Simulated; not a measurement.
Breaking the Si1–H4 bond in C2H4Si (SMILES C#C[SiH3]) (multiplicity 1 held, fragments rigid). Energies count from the point at 1.479 Å.
Geometry at that point (charge 0, multiplicity 1):
```xyz
7

Si    -0.946    -0.078    -0.470
C      0.685     0.057     0.340
C      1.761     0.145     0.875
H     -1.054     0.950    -1.527
H     -1.085    -1.422    -1.069
H     -2.010     0.130     0.535
H      2.711     0.224     1.347
```

Restricted levels (R-, RO-) in cc, def2 and unpolarised 6-31G sets keep to the state of the molecule at rest. Active spaces are followed from a long bond inwards. Levels need not reach the same state.

Cores are frozen in the correlated methods.

The values were computed with an electronic-structure code.

R-PBE/cc-pV(T+d)Z gives 488.4 kJ/mol for the energy at R = 4.731 Å.

Task: Predict the shift from PBE, with its sign, for: R-r2SCAN/cc-pV(T+d)Z, R-wB97X-V/cc-pV(T+d)Z, R-MP2/cc-pV(T+d)Z, R-CCSD(T)/cc-pV(T+d)Z, SC-NEVPT2 on CASSCF(2,2)/cc-pV(T+d)Z, FIC-MRCISD+Q on CASSCF(2,2)/cc-pV(T+d)Z.

Result: R-r2SCAN/cc-pV(T+d)Z 37.5; R-wB97X-V/cc-pV(T+d)Z 170.9; R-MP2/cc-pV(T+d)Z 45.3; R-CCSD(T)/cc-pV(T+d)Z -144.7; SC-NEVPT2 on CASSCF(2,2)/cc-pV(T+d)Z -107.9; FIC-MRCISD+Q on CASSCF(2,2)/cc-pV(T+d)Z -91.4 kJ/mol. 3 of 6 lie above PBE; the widest gap is to R-wB97X-V/cc-pV(T+d)Z. At this stretch restricted CCSD(T) has broken down and falls below both multireference levels: its value is a failure of the method on a closed-shell reference, not the bond's true energy.

Doubts at one or more of the structures used: a restricted determinant that unrestricted orbitals would lower (R-PBE/cc-pV(T+d)Z, R-r2SCAN/cc-pV(T+d)Z, R-wB97X-V/cc-pV(T+d)Z, R-MP2/cc-pV(T+d)Z, R-CCSD(T)/cc-pV(T+d)Z); other coupled-cluster roots lie near (R-CCSD(T)/cc-pV(T+d)Z); T1 above 0.05 (R-CCSD(T)/cc-pV(T+d)Z).
